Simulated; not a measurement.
Values are calculated unless marked as measured or tabulated.
Os2+, 74 electrons, occupied as [Xe] 4f14 5d6. Code: a radial shooting solver on a logarithmic mesh with Libxc functionals. Model: Dirac Kohn-Sham, AM05, spin-unpolarised, spherical densities, finite nucleus; open shells fill j = l - 1/2 first; Fermi nuclear charge, rms radius 5.4126 fm.

Spin-orbit splittings of the eigenvalues, e(l+1/2) - e(l-1/2), with zeta = 2 splitting/(2l+1) and mean radii in bohr:

2p: occ. 6; splitting (eV) 1529; zeta (eV) 1019; <r> j=l-1/2 0.06133; <r> j=l+1/2 0.06952
3p: occ. 6; splitting (eV) 333.4; zeta (eV) 222.3; <r> j=l-1/2 0.1836; <r> j=l+1/2 0.1987
3d: occ. 10; splitting (eV) 72.29; zeta (eV) 28.92; <r> j=l-1/2 0.1735; <r> j=l+1/2 0.1781
4p: occ. 6; splitting (eV) 78.52; zeta (eV) 52.34; <r> j=l-1/2 0.4358; <r> j=l+1/2 0.4696
4d: occ. 10; splitting (eV) 14.55; zeta (eV) 5.820; <r> j=l-1/2 0.4826; <r> j=l+1/2 0.4940
4f: occ. 14; splitting (eV) 2.809; zeta (eV) 0.8024; <r> j=l-1/2 0.5526; <r> j=l+1/2 0.5608
5p: occ. 6; splitting (eV) 12.29; zeta (eV) 8.192; <r> j=l-1/2 1.100; <r> j=l+1/2 1.200
5d: occ. 6; splitting (eV) 1.146; zeta (eV) 0.4585; <r> j=l-1/2 1.668; <r> j=l+1/2 1.724
6p: occ. 0; splitting (eV) 1.307; zeta (eV) 0.8710; <r> j=l-1/2 3.138; <r> j=l+1/2 3.394

The calculation behind this needed 0.17 s of wall time on one thread of Arm Neoverse V2. The host was shared, so the time is rough.
